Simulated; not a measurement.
`FC([SiH3])Br` + `[NH2][Sc]([OH])[O][SiH3]` → `[NH2][Sc]([O][SiH3])[O][SiH3]` + `FCBr`  (ligand exchange at the Si–C bond)

Gas-phase electronic energies from the program, PBE0-D4/def2-TZVP geometries. CCSD(T)/CBS adds triple-zeta CCSD(T) − MP2 to the extrapolated MP2 energy (def2 sets, frozen cores). Functionals use def2-TZVPP. For Br, Sc outer-core shells are correlated without core-valence functions, which leaves a few kJ/mol of doubt a bond. Scalar relativity is left out up to krypton. One conformer a species, not always the lowest.

`FC([SiH3])Br`:

Z-matrix (Å, degrees):
```
C
Si 1 1.904
Br 1 1.953 2 108.3
F 1 1.366 2 111.5 3 120.3
H 1 1.091 2 114.6 3 -116.3
H 2 1.482 1 107.7 3 62.1
H 2 1.480 1 108.3 3 -58.5
H 2 1.486 1 108.4 3 -178.7
```

`[NH2][Sc]([OH])[O][SiH3]`:

```xyz
11

N    -2.266    0.763   -0.821
Sc   -0.356    0.968   -0.341
O     0.389    2.669   -0.550
O     0.555   -0.581    0.294
Si    1.399   -1.854    0.848
H    -2.809   -0.089   -0.764
H    -2.877    1.491   -1.169
H     0.942    3.443   -0.585
H     1.145   -2.062    2.302
H     2.864   -1.648    0.660
H     1.014   -3.100    0.126
```

`[NH2][Sc]([O][SiH3])[O][SiH3]`:

Cartesian coordinates in Å:
```
N 1.477 1.508 -1.700
Sc 0.400 0.410 -0.461
O -1.224 1.141 0.196
Si -2.625 1.678 0.824
O 1.056 -1.312 -0.002
Si 1.522 -2.805 0.446
H 2.358 1.244 -2.123
H 1.250 2.438 -2.029
H -3.327 0.591 1.564
H -2.376 2.801 1.770
H -3.529 2.165 -0.255
H 3.004 -2.875 0.573
H 0.924 -3.174 1.760
H 1.090 -3.810 -0.564
```

`FCBr`:

```xyz
5

F    -0.901   -0.894   -0.531
C    -0.149    0.061    0.061
Br    1.725   -0.198   -0.344
H    -0.424    1.039   -0.327
H    -0.251   -0.008    1.142
```

| level | ΔE (kcal/mol) |
| --- | --- |
| r2SCAN-D4 | -30.5 |
| PBE0-D4 | -29.4 |
| ωB97X-V | -30.4 |
| B2PLYP | -32.0 |
| HF/def2-TZVPP | -37.7 |
| MP2/def2-QZVPP | -31.7 |
| SCS-MP2/def2-QZVPP | -32.8 |
| HF/CBS(def2) | -38.3 |

Q: What does CCSD(T)/CBS give? (An estimate is asked.)

A: the program gave: -31.0 kcal/mol. The listed levels differ from it by 0.5, 1.6, 0.6, -1.0, -6.7, -0.7, -1.8, -7.3 kcal/mol.

Largest T1 diagnostic among the species: 0.015.

In def2-TZVPP, CCSD(T) changes the Hartree–Fock value by +6.1 kcal/mol (the triples alone add +0.9 kcal/mol) and MP2 changes it by +5.9 kcal/mol. From PBE to PBE0 (25 % exact exchange), in def2-TZVPP and without D4, ΔE moves by −2.0 kcal/mol.

CCSD(T)/CBS has its own doubt, a few kJ/mol and more with outer-core shells, so smaller differences from it don't rank the levels.

Wall-clock times of runs on species here (5 to 14 atoms): PBE0-D4/def2-TZVPP single point (4 runs), 0.85 to 6.5 s each on 2 to 4 threads, plus one NVIDIA H100 GPU for 2 of the runs; wB97X-V/def2-TZVPP single point (4 runs), 2.3 to 7.5 s each on 2 to 4 threads, plus one NVIDIA H100 GPU for 2 of the runs; CCSD(T)/def2-TZVPP single point (4 runs), 4.7 to 94 s each on 2 to 4 threads, plus one NVIDIA H100 GPU for 2 of the runs; PBE0-D4/def2-TZVP vibrational analysis (3 runs), 14 s to 2.5 min each on 2 threads, plus one NVIDIA H100 GPU for 2 of the runs. They ran on AMD EPYC 7R13 or Arm Neoverse V1 (where recorded). Some hosts and some GPUs were shared, so the times are rough. The program was a development build.
